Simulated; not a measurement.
A set of 12 reactions (group exchange), with CCSD(T)/CBS values in kJ/mol:

```csv
reaction,ΔE
`[O]=[W]([F])(=[S])[Cl]` + CH₄ → `[CH3][W](=[O])([F])=[S]` + HCl,125.2
`OCCO` + `OBO` → `OCB(O)O` + CH₃OH,-22.4
`B[SiH2]C#N` + `N#COC(O)O` → `BOC(O)O` + `N#C[SiH2]C#N`,-272.0
`B[CH]([GaH2])[SiH2]F` + `FCF` → `F[CH](F)[GaH2]` + `BC[SiH2]F`,79.8
`CO[SiH2]BO` + `BC` → `BC[SiH2]BO` + CH₃OH,78.6
`O[SiH](O)N[SiH](F)F` + `C[SiH2]F` → `F[SiH2]C[SiH](F)F` + `N[SiH](O)O`,70.3
`CO[SiH2]BO` + `C=O` → `O=C[SiH2]BO` + CH₃OH,90.2
`O[SiH2]C#C[SiH2]O` + `[CH3][ZnH]` → `O[SiH2][CH2][ZnH]` + `C#C[SiH2]O`,14.8
`C[O][AlH][SeH]` + `[F][GeH]([F])[Cl]` → `[F][Ge]([F])([Cl])[SeH]` + `C[O][AlH2]`,72.3
`C[Se][GaH][Cl]` + `C=CC` → `C=C[CH2][GaH][Cl]` + `C[SeH]`,115.3
`NB(O)NCF` + `FCI` → `FCC(F)I` + `NB(N)O`,-13.6
`CC1=C[CH]1[SnH3]` + `C=CF` → `C=[CH][SnH3]` + `CC1=CC1F`,-31.0
```

Calculated with an electronic-structure code (gas phase, PBE0-D4/def2-TZVP geometries, no zero-point term in ΔE). CCSD(T)/CBS is the MP2 limit (def2-TZVPP, def2-QZVPP) plus CCSD(T) − MP2 in def2-TZVPP, frozen cores. This one scheme is used for every species. DFT in def2-TZVPP. B3LYP here is the variant with VWN-RPA as its local correlation; programs differ in this. def2 core potentials past Kr. For Ga, Ge, I, Se, Sn, W outer-core shells are correlated without core-valence functions, which leaves a few kJ/mol of doubt a bond. Scalar relativity is left out up to krypton. Each species was taken in one conformer, which may not be the lowest.

Question: Give the mean, mean absolute and largest difference (level minus CCSD(T)/CBS, kJ/mol) for: r2SCAN-D4, PBE0-D4, B3LYP-D4, B2PLYP, PBE, r2SCAN, PBE0, B3LYP, MP2/def2-TZVPP, SCS-MP2/def2-TZVPP, HF/def2-QZVPP, SCS-MP2/def2-QZVPP, HF/CBS(def2), MP2/CBS(def2). (Estimate.)

Answer: Computed: 
| level | mean | mean absolute | largest |
| --- | --- | --- | --- |
| r2SCAN-D4 | 2.6 | 5.5 | 25.6 |
| PBE0-D4 | 1.0 | 6.3 | 29.7 |
| B3LYP-D4 | 2.3 | 6.1 | 15.0 |
| B2PLYP | 2.6 | 5.2 | 12.4 |
| PBE | 0.2 | 10.3 | 36.1 |
| r2SCAN | 2.5 | 5.5 | 25.5 |
| PBE0 | 0.8 | 6.6 | 29.5 |
| B3LYP | 2.1 | 7.0 | -21.3 |
| MP2/def2-TZVPP | 2.5 | 4.2 | 15.5 |
| SCS-MP2/def2-TZVPP | 2.6 | 4.6 | 11.5 |
| HF/def2-QZVPP | 5.7 | 10.0 | 27.1 |
| SCS-MP2/def2-QZVPP | 2.3 | 4.2 | 12.3 |
| HF/CBS(def2) | 5.7 | 10.0 | 27.2 |
| MP2/CBS(def2) | 1.9 | 4.0 | 17.1 |

The largest T1 diagnostic in the set is 0.023, for `[CH3][W](=[O])([F])=[S]` (customary mark 0.02).

CCSD(T)/CBS is a level of theory with its own doubt, and the functionals carry their triple-zeta basis error, so these figures describe this set and don't rank the functionals.

Wall-clock times of runs on species here (2 to 13 atoms): PBE0-D4/def2-TZVPP single point (45 runs), 0.2 to 7.6 s each on 2 to 4 threads, plus one NVIDIA H100 GPU for 2 of the runs; r2SCAN-D4/def2-TZVPP single point (45 runs), 0.6 to 14 s each on 2 to 4 threads, plus one NVIDIA H100 GPU for 2 of the runs; PBE0-D4/def2-TZVP relaxation (45 runs), 0.65 s to 1.8 min each on 2 to 4 threads, plus one NVIDIA H100 GPU for 3 of the runs; PBE0-D4/def2-TZVP vibrational analysis (32 runs), 1.5 s to 4.1 min each on 2 to 4 threads, plus one NVIDIA H100 GPU for one of the runs. They ran on various AMD EPYC, Arm Neoverse and Intel Xeon processors (where recorded). Some hosts and some GPUs were shared with other jobs. The program was a development build.
